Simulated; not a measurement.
Nudged elastic band run: ClFH5OW

The input (input.yaml):

```yaml
crystal:
  periodic: [false, false, false]
  atoms:
    - { symbol: W, position_ang: [0.222247, -0.548204, 0.66719] }
    - { symbol: F, position_ang: [1.325068, -2.01111, 0.948218] }
    - { symbol: H, position_ang: [0.914302, 1.000454, 0.774615] }
    - { symbol: H, position_ang: [-0.649089, 1.228733, 0.364204] }
    - { symbol: H, position_ang: [-1.275966, 0.710586, 0.27148] }
    - { symbol: H, position_ang: [-1.417331, -0.871839, 0.360525] }
    - { symbol: Cl, position_ang: [0.559625, -0.392533, -1.652803] }
    - { symbol: O, position_ang: [-0.336065, -0.247153, 2.478925] }
    - { symbol: H, position_ang: [0.14281, 0.329966, 3.094745] }
magnetization:
  spin_polarized: true
  initial_magnetization: 1
basis:
  gaussian: { orbitals: def2-SVP }
hamiltonian:
  xc: b3lyp
  dispersion: d4
neb:
  order_check: false
  images: 9
  f_tol: 0.05
  max_iterations: 60
  final_atoms:
    - { symbol: W, position_ang: [-0.05278066, 0.14638513, -0.1101675] }
    - { symbol: F, position_ang: [0.61729366, 0.3371884, 2.20550078] }
    - { symbol: H, position_ang: [1.26198464, -0.88273144, 0.0734037] }
    - { symbol: H, position_ang: [1.34200767, 1.08087471, 0.16371674] }
    - { symbol: H, position_ang: [-1.4090521, 0.21378774, 0.94856559] }
    - { symbol: H, position_ang: [-0.27289853, -1.39282149, 0.53780088] }
    - { symbol: Cl, position_ang: [-0.72360564, 0.3952659, -2.25152178] }
    - { symbol: O, position_ang: [-0.2461313, -0.30687449, 3.16557719] }
    - { symbol: H, position_ang: [-1.03121675, -0.39217447, 2.5742234] }
  initial_path:
    images:
      - { positions_ang: [[0.222247, -0.548204, 0.66719], [1.325068, -2.01111, 0.948218], [0.914302, 1.000454, 0.774615], [-0.649089, 1.228733, 0.364204], [-1.275966, 0.710586, 0.27148], [-1.417331, -0.871839, 0.360525], [0.559625, -0.392533, -1.652803], [-0.336065, -0.247153, 2.478925], [0.14281, 0.329966, 3.094745]] }
      - { positions_ang: [[0.16865118, -0.4370027, 0.5335444], [1.08085575, -1.61610824, 1.17720571], [1.06177208, 0.75241833, 0.59417331], [-0.47851994, 1.3248901, 0.29472294], [-1.36939612, 0.61953467, 0.2422875], [-1.1929089, -1.03625391, 0.28464507], [0.40447016, -0.30247259, -1.79912856], [-0.22623156, -0.21134003, 2.70692537], [0.03690836, 0.10523438, 3.27272326]] }
      - { positions_ang: [[0.11505536, -0.32580141, 0.39989881], [0.8366435, -1.22110648, 1.40619342], [1.20924216, 0.50438265, 0.41373162], [-0.30795088, 1.4210472, 0.22524188], [-1.46282625, 0.52848333, 0.21309499], [-0.9684868, -1.20066881, 0.20876513], [0.24931532, -0.21241218, -1.94545412], [-0.11639812, -0.17552707, 2.93492574], [-0.06899328, -0.11949723, 3.45070152]] }
      - { positions_ang: [[0.06145953, -0.21460011, 0.26625321], [0.59243125, -0.82610472, 1.63518113], [1.35671224, 0.25634698, 0.23328993], [-0.13738183, 1.5172043, 0.15576082], [-1.55625637, 0.437432, 0.18390249], [-0.74406471, -1.36508372, 0.1328852], [0.09416048, -0.12235177, -2.09177968], [-0.00656468, -0.1397141, 3.16292611], [-0.17489492, -0.34422885, 3.62867979]] }
      - { positions_ang: [[0.00786371, -0.10339882, 0.13260761], [0.348219, -0.43110296, 1.86416884], [1.50418232, 0.0083113, 0.05284824], [0.03318723, 1.6133614, 0.08627976], [-1.6496865, 0.34638067, 0.15470999], [-0.51964261, -1.52949863, 0.05700527], [-0.06099436, -0.03229136, -2.23810525], [0.10326876, -0.10390114, 3.39092648], [-0.28079656, -0.56896047, 3.80665805]] }
      - { positions_ang: [[-0.04573211, 0.00780248, -0.00103798], [0.10400675, -0.0361012, 2.09315655], [1.6516524, -0.23972437, -0.12759345], [0.20375629, 1.70951849, 0.0167987], [-1.74311662, 0.25532934, 0.12551748], [-0.29522051, -1.69391353, -0.01887467], [-0.2161492, 0.05776905, -2.38443081], [0.21310221, -0.06808817, 3.61892685], [-0.3866982, -0.79369208, 3.98463631]] }
      - { positions_ang: [[-0.04714182, 0.03551901, -0.02286389], [0.20666413, 0.03855672, 2.1156254], [1.57371885, -0.36832579, -0.08739402], [0.43140657, 1.58378974, 0.04618231], [-1.67630371, 0.24702102, 0.29012711], [-0.29075611, -1.63369512, 0.09246044], [-0.31764048, 0.12526842, -2.357849], [0.12125551, -0.11584544, 3.52825692], [-0.51560191, -0.71338856, 3.70255373]] }
      - { positions_ang: [[-0.04855153, 0.06323554, -0.04468979], [0.30932152, 0.11321464, 2.13809424], [1.49578529, -0.4969272, -0.04719459], [0.65905684, 1.45806098, 0.07556592], [-1.60949081, 0.2387127, 0.45473673], [-0.28629172, -1.57347671, 0.20379555], [-0.41913177, 0.19276779, -2.3312672], [0.0294088, -0.1636027, 3.43758699], [-0.64450562, -0.63308504, 3.42047115]] }
      - { positions_ang: [[-0.04996124, 0.09095207, -0.06651569], [0.4119789, 0.18787256, 2.16056309], [1.41785174, -0.62552861, -0.00699516], [0.88670712, 1.33233223, 0.10494952], [-1.54267791, 0.23040438, 0.61934635], [-0.28182732, -1.5132583, 0.31513066], [-0.52062306, 0.26026716, -2.30468539], [-0.0624379, -0.21135997, 3.34691706], [-0.77340933, -0.55278151, 3.13838857]] }
      - { positions_ang: [[-0.05137095, 0.1186686, -0.0883416], [0.51463628, 0.26253048, 2.18303193], [1.33991819, -0.75413002, 0.03320427], [1.1143574, 1.20660347, 0.13433313], [-1.475865, 0.22209606, 0.78395597], [-0.27736293, -1.4530399, 0.42646577], [-0.62211435, 0.32776653, -2.27810359], [-0.1542846, -0.25911723, 3.25624712], [-0.90231304, -0.47247799, 2.85630598]] }
      - { positions_ang: [[-0.05278066, 0.14638513, -0.1101675], [0.61729366, 0.3371884, 2.20550078], [1.26198464, -0.88273144, 0.0734037], [1.34200767, 1.08087471, 0.16371674], [-1.4090521, 0.21378774, 0.94856559], [-0.27289853, -1.39282149, 0.53780088], [-0.72360564, 0.3952659, -2.25152178], [-0.2461313, -0.30687449, 3.16557719], [-1.03121675, -0.39217447, 2.5742234]] }
```

Launched with:

```bash
$ dft run input.yaml --threads 4 --pin off --max-ram 5120MiB --backend cpu --events-out ev --progress --plain --runs-dir out
```

Output, in part (warnings, iteration lines):

```
NEB end point (image 0): max|allowed force component| = 2.107e-2 eV/Å (the criterion of neb.relax_end_points is 1.000e-2)
NEB end point (image 10): max|allowed force component| = 1.577e-2 eV/Å (the criterion of neb.relax_end_points is 1.000e-2)
NEB iter   1: max|band force component| = 1.513e2 eV/Å  barrier→ = 30.7035 eV  barrier← = 24.4438 eV  Δτ_max = 0.2000 Å  (2035 SCF iters)
NEB iter   2: max|band force component| = 3.334e1 eV/Å  barrier→ = 13.1223 eV  barrier← = 6.8625 eV  Δτ_max = 0.2000 Å  (637 SCF iters)
NEB iter   3: max|band force component| = 2.046e1 eV/Å  barrier→ = 8.1149 eV  barrier← = 1.8552 eV  Δτ_max = 0.2000 Å  (491 SCF iters)
NEB iter   4: max|band force component| = 1.117e1 eV/Å  barrier→ = 6.7914 eV  barrier← = 0.5317 eV  Δτ_max = 0.1974 Å  (478 SCF iters)
NEB iter   5: max|band force component| = 5.356e0 eV/Å  barrier→ = 6.7204 eV  barrier← = 0.4606 eV  Δτ_max = 0.1970 Å  (572 SCF iters)
NEB iter   6: max|band force component| = 2.275e0 eV/Å  barrier→ = 6.7304 eV  barrier← = 0.4706 eV  Δτ_max = 0.2000 Å  (527 SCF iters)
NEB iter   7: max|band force component| = 3.764e0 eV/Å  barrier→ = 7.0887 eV  barrier← = 0.8290 eV  Δτ_max = 0.1013 Å  (477 SCF iters)
NEB iter   8: max|band force component| = 2.071e0 eV/Å  barrier→ = 6.6911 eV  barrier← = 0.4314 eV  Δτ_max = 0.1028 Å  (507 SCF iters)
NEB iter   9: max|band force component| = 1.632e0 eV/Å  barrier→ = 6.5997 eV  barrier← = 0.3400 eV  Δτ_max = 0.1026 Å  (598 SCF iters)
NEB iter  10: max|band force component| = 6.112e-1 eV/Å  barrier→ = 6.5392 eV  barrier← = 0.2795 eV  Δτ_max = 0.2000 Å  (466 SCF iters)
NEB iter  11: max|band force component| = 1.176e0 eV/Å  barrier→ = 6.4924 eV  barrier← = 0.2327 eV  Δτ_max = 0.1018 Å  (533 SCF iters)
NEB iter  12: max|band force component| = 8.111e-1 eV/Å  barrier→ = 6.4756 eV  barrier← = 0.2159 eV  Δτ_max = 0.1031 Å  (510 SCF iters)
NEB iter  13: max|band force component| = 7.706e-1 eV/Å  barrier→ = 6.4924 eV  barrier← = 0.2327 eV  Δτ_max = 0.1054 Å  (579 SCF iters)
NEB iter  14: max|band force component| = 5.174e-1 eV/Å  barrier→ = 6.4921 eV  barrier← = 0.2323 eV  Δτ_max = 0.1004 Å  (501 SCF iters)
NEB iter  15: max|band force component| = 7.754e-1 eV/Å  barrier→ = 6.4885 eV  barrier← = 0.2288 eV  Δτ_max = 0.0508 Å  (542 SCF iters)
NEB iter  16: max|band force component| = 8.722e-1 eV/Å  barrier→ = 6.4890 eV  barrier← = 0.2292 eV  Δτ_max = 0.0253 Å  (606 SCF iters)
NEB iter  17: max|band force component| = 6.139e-1 eV/Å  barrier→ = 6.4905 eV  barrier← = 0.2307 eV  Δτ_max = 0.0512 Å  (614 SCF iters)
NEB iter  18: max|band force component| = 3.647e-1 eV/Å  barrier→ = 6.4980 eV  barrier← = 0.2383 eV  CI = image 8  Δτ_max = 0.1021 Å  (621 SCF iters)
NEB iter  19: max|band force component| = 3.125e-1 eV/Å  barrier→ = 6.5483 eV  barrier← = 0.2885 eV  CI = image 8  Δτ_max = 0.1050 Å  (618 SCF iters)
NEB iter  20: max|band force component| = 2.996e-1 eV/Å  barrier→ = 6.5476 eV  barrier← = 0.2879 eV  CI = image 8  Δτ_max = 0.0513 Å  (567 SCF iters)
NEB iter  21: max|band force component| = 4.637e-1 eV/Å  barrier→ = 6.5375 eV  barrier← = 0.2778 eV  CI = image 8  Δτ_max = 0.0250 Å  (523 SCF iters)
NEB iter  22: max|band force component| = 5.569e-1 eV/Å  barrier→ = 6.5351 eV  barrier← = 0.2753 eV  CI = image 8  Δτ_max = 0.0251 Å  (556 SCF iters)
NEB iter  23: max|band force component| = 6.280e-1 eV/Å  barrier→ = 6.5356 eV  barrier← = 0.2759 eV  CI = image 8  Δτ_max = 0.0502 Å  (521 SCF iters)
NEB iter  24: max|band force component| = 6.667e-1 eV/Å  barrier→ = 6.5328 eV  barrier← = 0.2731 eV  CI = image 8  Δτ_max = 0.1007 Å  (569 SCF iters)
NEB iter  25: max|band force component| = 9.736e-1 eV/Å  barrier→ = 6.5271 eV  barrier← = 0.2673 eV  CI = image 8  Δτ_max = 0.2000 Å  (485 SCF iters)
NEB iter  26: max|band force component| = 1.220e0 eV/Å  barrier→ = 6.5181 eV  barrier← = 0.2584 eV  CI = image 8  Δτ_max = 0.2000 Å  (539 SCF iters)
NEB iter  27: max|band force component| = 1.500e0 eV/Å  barrier→ = 6.5060 eV  barrier← = 0.2463 eV  CI = image 8  Δτ_max = 0.2000 Å  (581 SCF iters)
NEB iter  28: max|band force component| = 2.449e0 eV/Å  barrier→ = 6.4870 eV  barrier← = 0.2273 eV  CI = image 8  Δτ_max = 0.2000 Å  (549 SCF iters)
NEB iter  29: max|band force component| = 1.749e0 eV/Å  barrier→ = 6.4565 eV  barrier← = 0.1968 eV  CI = image 8  Δτ_max = 0.2000 Å  (530 SCF iters)
NEB iter  30: max|band force component| = 1.230e0 eV/Å  barrier→ = 6.4176 eV  barrier← = 0.1579 eV  CI = image 6  Δτ_max = 0.2000 Å  (525 SCF iters)
NEB iter  31: max|band force component| = 8.472e-1 eV/Å  barrier→ = 6.4148 eV  barrier← = 0.1551 eV  CI = image 6  Δτ_max = 0.1022 Å  (508 SCF iters)
NEB iter  32: max|band force component| = 9.896e-1 eV/Å  barrier→ = 6.4125 eV  barrier← = 0.1527 eV  CI = image 6  Δτ_max = 0.0503 Å  (466 SCF iters)
NEB iter  33: max|band force component| = 4.342e-1 eV/Å  barrier→ = 6.4128 eV  barrier← = 0.1531 eV  CI = image 6  Δτ_max = 0.0990 Å  (518 SCF iters)
NEB iter  34: max|band force component| = 3.342e-1 eV/Å  barrier→ = 6.4131 eV  barrier← = 0.1534 eV  CI = image 6  Δτ_max = 0.1014 Å  (476 SCF iters)
NEB iter  35: max|band force component| = 6.243e-1 eV/Å  barrier→ = 6.4138 eV  barrier← = 0.1541 eV  CI = image 6  Δτ_max = 0.0503 Å  (565 SCF iters)
NEB iter  36: max|band force component| = 3.029e-1 eV/Å  barrier→ = 6.4135 eV  barrier← = 0.1538 eV  CI = image 6  Δτ_max = 0.0997 Å  (548 SCF iters)
NEB iter  37: max|band force component| = 2.394e-1 eV/Å  barrier→ = 6.4130 eV  barrier← = 0.1533 eV  CI = image 6  Δτ_max = 0.0995 Å  (601 SCF iters)
NEB iter  38: max|band force component| = 2.185e-1 eV/Å  barrier→ = 6.4128 eV  barrier← = 0.1531 eV  CI = image 6  Δτ_max = 0.0992 Å  (507 SCF iters)
NEB iter  39: max|band force component| = 1.350e-1 eV/Å  barrier→ = 6.4128 eV  barrier← = 0.1531 eV  CI = image 6  Δτ_max = 0.0990 Å  (556 SCF iters)
NEB iter  40: max|band force component| = 1.626e-1 eV/Å  barrier→ = 6.4128 eV  barrier← = 0.1531 eV  CI = image 6  Δτ_max = 0.0504 Å  (600 SCF iters)
NEB iter  41: max|band force component| = 1.743e-1 eV/Å  barrier→ = 6.4128 eV  barrier← = 0.1530 eV  CI = image 6  Δτ_max = 0.0251 Å  (551 SCF iters)
NEB iter  42: max|band force component| = 1.248e-1 eV/Å  barrier→ = 6.4127 eV  barrier← = 0.1530 eV  CI = image 6  Δτ_max = 0.0250 Å  (596 SCF iters)
NEB iter  43: max|band force component| = 1.456e-1 eV/Å  barrier→ = 6.4127 eV  barrier← = 0.1530 eV  CI = image 6  Δτ_max = 0.0505 Å  (575 SCF iters)
NEB iter  44: max|band force component| = 1.811e-1 eV/Å  barrier→ = 6.4127 eV  barrier← = 0.1530 eV  CI = image 6  Δτ_max = 0.1024 Å  (627 SCF iters)
NEB iter  45: max|band force component| = 2.120e-1 eV/Å  barrier→ = 6.4127 eV  barrier← = 0.1530 eV  CI = image 6  Δτ_max = 0.1024 Å  (603 SCF iters)
NEB iter  46: max|band force component| = 2.992e-1 eV/Å  barrier→ = 6.4127 eV  barrier← = 0.1530 eV  CI = image 6  Δτ_max = 0.0502 Å  (566 SCF iters)
NEB iter  47: max|band force component| = 1.692e-1 eV/Å  barrier→ = 6.4127 eV  barrier← = 0.1530 eV  CI = image 6  Δτ_max = 0.0503 Å  (654 SCF iters)
NEB iter  48: max|band force component| = 1.579e-1 eV/Å  barrier→ = 6.4127 eV  barrier← = 0.1530 eV  CI = image 6  Δτ_max = 0.0988 Å  (685 SCF iters)
NEB iter  49: max|band force component| = 2.016e-1 eV/Å  barrier→ = 6.4127 eV  barrier← = 0.1530 eV  CI = image 6  Δτ_max = 0.0998 Å  (654 SCF iters)
NEB iter  50: max|band force component| = 2.118e-1 eV/Å  barrier→ = 6.4127 eV  barrier← = 0.1530 eV  CI = image 6  Δτ_max = 0.0997 Å  (621 SCF iters)
NEB iter  51: max|band force component| = 2.310e-1 eV/Å  barrier→ = 6.4127 eV  barrier← = 0.1530 eV  CI = image 6  Δτ_max = 0.0996 Å  (635 SCF iters)
NEB iter  52: max|band force component| = 2.540e-1 eV/Å  barrier→ = 6.4127 eV  barrier← = 0.1530 eV  CI = image 6  Δτ_max = 0.1026 Å  (590 SCF iters)
NEB iter  53: max|band force component| = 2.370e-1 eV/Å  barrier→ = 6.4127 eV  barrier← = 0.1530 eV  CI = image 6  Δτ_max = 0.1021 Å  (586 SCF iters)
NEB iter  54: max|band force component| = 2.062e-1 eV/Å  barrier→ = 6.4127 eV  barrier← = 0.1530 eV  CI = image 6  Δτ_max = 0.1026 Å  (560 SCF iters)
NEB iter  55: max|band force component| = 3.420e-1 eV/Å  barrier→ = 6.4127 eV  barrier← = 0.1530 eV  CI = image 6  Δτ_max = 0.0501 Å  (575 SCF iters)
NEB iter  56: max|band force component| = 5.368e-1 eV/Å  barrier→ = 6.4127 eV  barrier← = 0.1530 eV  CI = image 6  Δτ_max = 0.0501 Å  (571 SCF iters)
NEB iter  57: max|band force component| = 7.385e-1 eV/Å  barrier→ = 6.4127 eV  barrier← = 0.1530 eV  CI = image 6  Δτ_max = 0.1003 Å  (580 SCF iters)
NEB iter  58: max|band force component| = 1.137e0 eV/Å  barrier→ = 6.4127 eV  barrier← = 0.1530 eV  CI = image 6  Δτ_max = 0.2000 Å  (551 SCF iters)
NEB iter  59: max|band force component| = 1.418e0 eV/Å  barrier→ = 6.4127 eV  barrier← = 0.1530 eV  CI = image 6  Δτ_max = 0.2000 Å  (503 SCF iters)
NEB iter  60: max|band force component| = 1.026e0 eV/Å  barrier→ = 6.4127 eV  barrier← = 0.1530 eV  CI = image 6  Δτ_max = 0.1002 Å  (507 SCF iters)
Error: NEB band did not converge after 60 iterations: max|band force component| = 1.03e0 eV/Å (threshold 5.0e-2); raise `neb.max_iterations` in a new run, which can start from the last band evaluated (`neb.initial_path`, with `crystal.atoms` and `neb.final_atoms` set to its first and last images), …
```

The run ended unconverged. The band didn't meet its force threshold, so its energies are provisional: the largest band force was still 1.03 eV/Å, and over the last iterations the top stayed at 6.41 eV. Neighbouring images lie up to 2.1 Å apart, so the band is torn or far too coarse.

Final band (atoms are numbered from 1 in the order of the input):

```json
{"image": "0", "path coordinate (Å)": "0.00", "energy (eV)": "0.00", "W1–O8 (Å)": "1.92", "H4–H5 (Å)": "0.82"}
{"image": "1", "path coordinate (Å)": "1.98", "energy (eV)": "0.50", "W1–O8 (Å)": "1.93", "H4–H5 (Å)": "0.87"}
{"image": "2", "path coordinate (Å)": "3.96", "energy (eV)": "3.51", "W1–O8 (Å)": "3.57", "H4–H5 (Å)": "1.84"}
{"image": "3", "path coordinate (Å)": "5.95", "energy (eV)": "3.64", "W1–O8 (Å)": "4.19", "H4–H5 (Å)": "1.71"}
{"image": "4", "path coordinate (Å)": "7.99", "energy (eV)": "4.14", "W1–O8 (Å)": "3.41", "H4–H5 (Å)": "1.70"}
{"image": "5", "path coordinate (Å)": "10.06", "energy (eV)": "2.69", "W1–O8 (Å)": "1.96", "H4–H5 (Å)": "1.65"}
{"image": "6", "path coordinate (Å)": "12.05", "energy (eV)": "6.41", "W1–O8 (Å)": "3.36", "H4–H5 (Å)": "1.73"}
{"image": "7", "path coordinate (Å)": "13.59", "energy (eV)": "6.34", "W1–O8 (Å)": "3.34", "H4–H5 (Å)": "1.72"}
{"image": "8", "path coordinate (Å)": "15.14", "energy (eV)": "6.27", "W1–O8 (Å)": "3.33", "H4–H5 (Å)": "1.91"}
{"image": "9", "path coordinate (Å)": "16.68", "energy (eV)": "6.30", "W1–O8 (Å)": "3.34", "H4–H5 (Å)": "2.93"}
{"image": "10", "path coordinate (Å)": "18.23", "energy (eV)": "6.26", "W1–O8 (Å)": "3.31", "H4–H5 (Å)": "2.99"}
```

Run time: 13 min on 4 threads of AMD EPYC 9B45 (Zen 5) (shared host), peak memory 0.47 GiB.
